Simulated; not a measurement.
The same path of CH6AlO2 (10 atoms, charge 0, multiplicity 2) was run twice with different band settings. Lost on the way: Al1–H2. Made: H2–C7.

Level of theory: UKS B3LYP-D4/cc-pVDZ.

Relaxed end points:

```xyz
10
Properties=species:S:1:pos:R:3
Al -0.037 0.254 0.407
H -0.349 1.793 0.644
O 1.616 -0.182 0.088
H 1.820 -1.038 -0.310
O -1.246 -0.910 -0.065
H -2.183 -0.683 -0.081
C 0.036 -0.232 2.813
H -0.588 -1.126 2.730
H 1.122 -0.348 2.832
H -0.401 0.673 3.239
```

```xyz
10
Properties=species:S:1:pos:R:3
Al -0.444 0.260 -0.693
H 0.948 0.384 2.114
O 1.292 0.210 -0.611
H 1.735 -0.592 -0.296
O -1.339 -1.138 -0.153
H -2.305 -1.148 -0.182
C 0.169 0.121 2.846
H -0.569 -0.541 2.369
H 0.629 -0.395 3.701
H -0.326 1.039 3.199
```

Common settings: spring 5.0 eV/Å²; optimiser quadratic models (default); start path through a guess of the saddle point; force threshold 0.05 eV/Å; iteration limit 60; end points relaxed.

| run | movable images | climbing image |
| --- | --- | --- |
| 1 | 9 | yes |
| 2 | 8 | no |

**Question.** What does each run give, and how far can it be trusted?

**Answer.** Run 1: converged after 29 iterations, highest image 0.499 eV above the first end. A vibrational analysis at the climbing image gives one clearly imaginary mode, 518i cm⁻¹: a first-order saddle point.
Run 2: converged after 44 iterations, highest image 0.359 eV above the first end. No image climbed, so the highest image needn't sit at the top of the path.

Wall time of the runs: B3LYP-D4/cc-pVDZ relaxation (2 runs, 10 atoms), 33 to 48 s each; B3LYP-D4/cc-pVDZ vibrational analysis, 51 s; B3LYP-D4/cc-pVDZ path search (2 runs, 10 atoms), 6 to 8.1 min each. They ran on 4 threads of Arm Neoverse V2. This isn't a like-for-like benchmark. The hosts were shared, so the times are rough. The program was a development build.
